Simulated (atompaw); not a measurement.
thallium: PAW (atompaw) pseudisation with PBEsol, scalar-relativistic reference atom.

Input for atompaw 4.2.0.5:

```
Tl 81
GGA-PBESOL scalarrelativistic loggrid 2001 logderivrange -8 5 326
6 6 5 4 0 0
6 0 1.5
6 1 1.5
0 0 0
c
c
c
c
c
v
c
c
c
v
v
c
c
v
c
2
2.05 1.65 2.00 1.30
y
-0.35
n
n
y
4.1
n
custom rrkj gramschmidtortho sinc
3 0 vpsmatchnc
2.05
2.05
1.80
2.05
2.05
2.05
PWSCFOUT
UPFDX 0.0125d0 UPFXMIN -7.d0 UPFZMESH 81.d0
END
```

Command:

```bash
atompaw < Tl.input > Tl.log
```

Resulting log (summary file):

```
Completed calculations for Tl (AE)

 Exchange-correlation type: GGA, Perdew-Burke-Ernzerhof modified (PBEsol)

 Radial integration grid is logarithmic
 r0 =   8.4913029E-05 h =   6.8779554E-03   n =      2001 rmax =   8.0000000E+01

 Scalar relativistic calculation

 AEatom converged in  41 iterations
   nz     =  81.00
   delta  =       8.124505269342E-17

 All Electron Orbital energies:
  n  l      occupancy      energy
  1  0      2.0000000E+00 -6.2922261E+03
  2  0      2.0000000E+00 -1.1203930E+03
  3  0      2.0000000E+00 -2.6747042E+02
  4  0      2.0000000E+00 -5.9727829E+01
  5  0      2.0000000E+00 -9.7053034E+00
  6  0      1.5000000E+00 -7.5335428E-01
  2  1      6.0000000E+00 -9.6358506E+02
  3  1      6.0000000E+00 -2.2235232E+02
  4  1      6.0000000E+00 -4.4940790E+01
  5  1      6.0000000E+00 -5.6663524E+00
  6  1      1.5000000E+00 -2.0554712E-01
  3  2      1.0000000E+01 -1.7563807E+02
  4  2      1.0000000E+01 -2.7624507E+01
  5  2      1.0000000E+01 -1.2074230E+00
  4  3      1.4000000E+01 -8.4581392E+00

 Total energy
   Total                    :   -40480.66993421952793

 ---
 Completed calculations for Tl (SC)

 Exchange-correlation type: GGA, Perdew-Burke-Ernzerhof modified (PBEsol)

 Radial integration grid is logarithmic
 r0 =   8.4913029E-05 h =   6.8779554E-03   n =      2001 rmax =   8.0000000E+01

 Scalar relativistic calculation

 SCatom converged in   4 iterations
   nz     =  81.00
   delta  =       9.374308678434E-17

 Valence Electron Orbital energies:
  n  l      occupancy      energy
   6  0      1.5000000E+00 -7.5335428E-01
   5  1      6.0000000E+00 -5.6663524E+00
   6  1      1.5000000E+00 -2.0554712E-01
   5  2      1.0000000E+01 -1.2074230E+00

 Total energy
   Total                    :   -40480.66993421669758
   Valence                  :     -976.39601735839449

 PAW parameters:
       lmax =            2
         rc =    2.0604290484356809
        irc =         1469
   rc_shape =    1.6533598986229177
    rc_vloc =    2.0045132557956769
    rc_core =    1.3085838304434236
   Vloc: VPS match (norm-conservation) with l= 3;e=   0.0000E+00
   Projector type: RRKJ pseudization + Gram-Schmidt ortho.
   Sinc^2 compensation charge shape zeroed at   1.6534E+00

 Number of basis functions     6
 No.   n  nodes  l      Energy         Cp coeff         Occ
  1    6    5    0   -0.7533543E+00  0.1000000E+01  0.1500000E+01
  2  999    6    0   -0.3500000E+00  0.4800466E-03  0.0000000E+00
  3    5    3    1   -0.5666352E+01  0.1000000E+01  0.6000000E+01
  4    6    4    1   -0.2055471E+00  0.2941951E+01  0.1500000E+01
  5    5    2    2   -0.1207423E+01  0.1000000E+01  0.1000000E+02
  6  999    3    2    0.4100000E+01 -0.2778396E+01  0.0000000E+00

 Eigenvalues of overlap operator (in the basis of projectors):
    1        4.05610800E-01
    2        7.77041815E-01
    3        1.10202538E+00
    4        2.24148244E+00
    5        2.03929624E+03
    6        1.44934628E+04

 Orbital leakage outside PAW augmentation regions
   orb  is_core?  %out_of_sphere
   1 0    T           0.00
   2 0    T           0.00
   3 0    T           0.00
   4 0    T           0.00
   5 0    T           0.12
   6 0    F          64.17
   2 1    T           0.00
   3 1    T           0.00
   4 1    T           0.00
   5 1    F           0.80
   6 1    F          89.91
   3 2    T          -0.00
   4 2    T           0.00
   5 2    F          11.51
   4 3    T           0.00

 Summary of PAW energies
   Total valence energy     :   -976.39605183325693
   Smooth energy            :     73.23248054441817
   One center               :  -1049.62853237767513
   Smooth kinetic           :     53.33432066203429
   Vloc energy              :     -7.92597377830727
   Smooth exch-corr         :    -19.41810367438311
   One-center xc            :   -726.18008088164663
```

Note: ghost state, extra bound levels that the all-electron valence spectrum of the same l lacks: s at -184.9 eV. A true bound ghost makes a file unfit for plane-wave use.

The run took about 14 s on one core of a shared server CPU.
